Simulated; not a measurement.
Correlation energies from several functionals, in hartree. Species: Mg8+ [He] 2s2; Ba38+ [Ar]; Hg2+ [Xe] 4f14 5d10; Tl3+ [Xe] 4f14 5d10. All-electron calculation, non-relativistic Kohn-Sham, exchange-only B88, spin-polarised, spherical densities, point nucleus. Program: a radial shooting solver on a logarithmic mesh with Libxc functionals. Every spin shell is full or empty, so the densities are truly spherical. Functionals are evaluated on that one density, not self-consistently.

| functional | Mg8+ | Ba38+ | Hg2+ | Tl3+ |
|---|---|---|---|---|
| PW92 | -0.35475 | -2.1848 | -8.2411 | -8.3059 |
| VWN5 | -0.35644 | -2.1927 | -8.2749 | -8.3399 |
| PZ | -0.35410 | -2.1905 | -8.2476 | -8.3127 |
| Wigner | -0.21310 | -0.99836 | -4.2431 | -4.2506 |
| PBEsol | -0.13173 | -1.0398 | -5.4289 | -5.4684 |
| LYP | -0.13240 | -0.93611 | -4.2857 | -4.3061 |
| P86 | -0.15038 | -1.2686 | -5.4462 | -5.4867 |
| PW91 | -0.12697 | -1.0374 | -5.2077 | -5.2487 |
| AM05 | -0.31138 | -1.9999 | -7.7694 | -7.8338 |
| OP (B88) | -0.14771 | -0.94335 | -4.2126 | -4.2385 |
| TPSS | -0.10770 | -0.89036 | -4.8526 | -4.8898 |
| revTPSS | -0.11176 | -0.89980 | -4.8912 | -4.9274 |
| SCAN | -0.10982 | -0.88710 | -4.8756 | -4.9028 |
| B95 | -0.15361 | -1.3297 | -6.0252 | -6.0827 |
| Tao-Mo | -0.084039 | -0.83510 | -4.7474 | -4.7847 |

Run times: 4 timed runs behind this took 0.12 to 0.39 s of wall time each, on one thread (processor not recorded).
